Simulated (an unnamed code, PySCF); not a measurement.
Energy difference R1 → P1, each structure at its B3LYP-D3(BJ)/def2-TZVP stationary point, reached from a drawn start; harmonic modes at that level show minima.
R1, BFGeH6O (SMILES B[O][GeH3].F) (charge 0, multiplicity 1):
```tsv
atom	x (Å)	y (Å)	z (Å)
O	0.3973	0.0383	-0.0842
Ge	-1.3892	-0.1460	0.2808
H	-1.5677	-1.6211	0.6440
H	-2.0992	0.2398	-1.0179
H	-1.6893	0.8066	1.4435
B	1.2790	0.8486	0.5424
H	0.9155	1.5487	1.4438
H	2.4102	0.8333	0.1635
H	0.8396	-0.9652	-1.3514
F	0.9038	-1.5828	-2.0648
```
P1, BFGeH6O (SMILES BO.[F][GeH3]) (charge 0, multiplicity 1, Z-matrix in Å and degrees):
```
F
Ge 1 1.7640
H 2 1.5298 1 106.53
H 2 1.5324 3 113.54 1 116.48
H 2 1.5354 3 112.95 4 129.37
B 1 2.6511 2 105.45 3 43.49
O 6 1.3590 1 89.86 2 39.80
H 7 0.9629 6 113.40 1 92.42
H 6 1.1911 7 116.45 8 -179.25
H 6 1.1943 9 122.69 7 -176.32
```

P less R. No zero-point or thermal terms; no spin–orbit coupling. One arrangement of each flexible species, with no search for the lowest. No counterpoise correction.

Correlated levels freeze the cores. In cc and def2 sets filled d and f shells under p-block atoms count as core. CBS: X⁻³ extrapolation of the correlation energy, Hartree–Fock from the larger set.

Codes used: unnamed code; PySCF for the D3/D4 terms. No computed number here is a measurement.

The comparison value is -2.95 kcal/mol (MP2/CBS(aug-cc-pVTZ, aug-cc-pVQZ) + ΔCCSD(T)/aug-cc-pVTZ). It is a level with limits of its own, not the exact answer.

**Question.** Order these levels by how close they come to the comparison value for the reaction energy, closest first: B3LYP-D4/def2-TZVPPD, B3LYP-D3(BJ)/def2-TZVPPD, PBE-D4/def2-TZVPPD, BHLYP-D3(BJ)/def2-TZVPPD, B2PLYP/def2-TZVPPD. Give each level's value less the comparison value.

**Answer.** BHLYP-D3(BJ)/def2-TZVPPD (0.29 kcal/mol), B2PLYP/def2-TZVPPD (0.47 kcal/mol), B3LYP-D4/def2-TZVPPD (0.64 kcal/mol), B3LYP-D3(BJ)/def2-TZVPPD (0.83 kcal/mol), PBE-D4/def2-TZVPPD (1.18 kcal/mol)
